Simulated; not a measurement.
Trial structure: W(O)2(OH)2 (intended: bonds 2 H–O, 4 O–W), positions of W1 and O2 exchanged.

```xyz
7

W      1.5500     0.8015    -0.9410
O      0.4353     0.0050     0.0572
O      1.2330    -0.7968     1.3199
O     -0.5184    -1.2384    -0.9539
H     -0.7679    -1.9789    -1.5238
O     -0.7614     1.2403     0.7750
H     -1.1707     1.9672     1.2667
```
Charge 0, spin multiplicity 3.

Q: Where does a relaxation with PBE/def2-TZVP with def2 ECPs, unrestricted take it?

A: After 24 energy evaluations the energy has fallen by 1352.3 kJ/mol and it rearranges. Against the start: Newly counted as bonds: W1–O3 (2.79 → 1.92 Å), W1–O4 (2.91 → 1.90 Å), W1–O6 (2.91 → 1.90 Å), O2–O3 (1.70 → 1.48 Å). The end point (C1): minimum.

Final geometry:
Bonds (Å): W1–O2 1.929, W1–O3 1.925, W1–O4 1.903, W1–O6 1.900, O2–O3 1.484, O4–H5 0.977, O6–H7 0.973; angles (°): O2–W1–O3 45.3, O2–W1–O4 116.2, O2–W1–O6 129.4, O3–W1–O4 123.5, O3–W1–O6 119.9, O4–W1–O6 109.5, W1–O2–O3 67.2, W1–O3–O2 67.5, W1–O4–H5 121.1, W1–O6–H7 123.6.

Another start of this set ends 180.5 kJ/mol lower at this level (the intended structure, bonds 2 H–O, 4 O–W; C1). At the end point <S²> = 2.01. Spin–orbit coupling is left out, which matters for heavy atoms. The multiplicity was held at 3; other spin states were not compared, and one may lie lower. Bonds are judged by distance (1.2 times the sum of covalent radii, 1.32 for bridging hydrogen, 1.5 where pieces are held stiffly; atoms across a flat four-ring of two O, N, S or halogen bridges, and doubly bridged s-block atoms, are not joined).
